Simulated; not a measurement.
`F[SiH]1C[SiH2]O1`, charge 0, multiplicity 1.

Give a relaxed structure at PBE0-D4/def2-TZVP (the Gaussian-basis code of the program). (Estimate.)

The program gave:
Z-matrix (Å, degrees):
```
Si
C 1 1.872
Si 1 2.472 2 49.1
F 1 1.591 2 113.8 3 -113.6
O 1 1.657 2 91.8 3 0.7
H 1 1.477 2 120.0 3 118.5
H 2 1.090 1 115.4 3 115.8
H 2 1.091 1 115.6 3 -114.5
H 3 1.483 1 124.5 2 -96.5
H 3 1.483 1 124.7 2 95.2
```
This is one stationary point; other conformers may exist.

Wall time of a run on this molecule (10 atoms): PBE0-D4/def2-TZVP relaxation, 19 s. It ran on 4 threads of Arm Neoverse V2. The host was shared, so the time is rough. The program was a development build.
